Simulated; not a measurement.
The einsteinium ion Es2+, configuration [Rn] 5f10 7p1 (not the ground configuration). All-electron calculation, scalar-relativistic Kohn-Sham, PBE, spin-polarised, spherical densities, point nucleus; open shells are filled with parallel spins first (spin-orbit coupling, left out, can overturn this in heavy ions). Program: a radial shooting solver on a logarithmic mesh with Libxc functionals.

Normalised radial functions P(r) = r R(r), r in bohr:

| r | 6s up | 6p up | 5f up |
|---|---|---|---|
| 0.002524 | 0.1358 | 0.0128 | 0.0000 |
| 0.003476 | 0.1468 | 0.0207 | 0.0000 |
| 0.004787 | 0.1479 | 0.0332 | 0.0000 |
| 0.006646 | 0.1312 | 0.0527 | 0.0000 |
| 0.009152 | 0.0890 | 0.0799 | 0.0002 |
| 0.0126 | 0.0160 | 0.1150 | 0.0005 |
| 0.01736 | -0.0826 | 0.1530 | 0.0015 |
| 0.0239 | -0.1796 | 0.1788 | 0.0046 |
| 0.03292 | -0.2184 | 0.1647 | 0.0129 |
| 0.04569 | -0.1291 | 0.0760 | 0.0351 |
| 0.06293 | 0.0895 | -0.0830 | 0.0850 |
| 0.08666 | 0.2902 | -0.2286 | 0.1828 |
| 0.1193 | 0.2152 | -0.1979 | 0.3353 |
| 0.1643 | -0.1781 | 0.0766 | 0.4956 |
| 0.2281 | -0.4204 | 0.3366 | 0.5296 |
| 0.3142 | -0.0100 | 0.1527 | 0.2784 |
| 0.4327 | 0.5671 | -0.3495 | -0.2514 |
| 0.5958 | 0.3305 | -0.4525 | -0.7996 |
| 0.8206 | -0.5880 | 0.1443 | -1.0372 |
| 1.139 | -1.0852 | 0.8177 | -0.8945 |
| 1.569 | -0.7935 | 0.9125 | -0.5805 |
| 2.16 | -0.3118 | 0.5620 | -0.2909 |
| 2.975 | -0.0640 | 0.2039 | -0.1093 |
| 4.097 | -0.0060 | 0.0410 | -0.0288 |
| 5.687 | -0.0002 | 0.0034 | -0.0041 |
| 7.832 | 0.0000 | 0.0001 | -0.0003 |
| 10.79 | 0.0000 | 0.0000 | 0.0000 |

6s up: eigenvalue -80.903 eV, 5 radial nodes at r = 0.0133, 0.0560, 0.144, 0.316, 0.674 bohr, <r> = 1.26 bohr, 90 % of the charge inside 1.79 bohr. 6p up: eigenvalue -45.810 eV, 4 radial nodes at r = 0.0539, 0.153, 0.348, 0.773 bohr, <r> = 1.57 bohr, 90 % of the charge inside 2.26 bohr. 5f up: eigenvalue -27.717 eV, 1 radial node at r = 0.377 bohr, <r> = 1.09 bohr, 90 % of the charge inside 1.72 bohr.

Cost: the calculation behind this took 0.67 s (wall time) on one thread of Intel Xeon Platinum 8259CL. The host was shared with other jobs, which can slow a run.
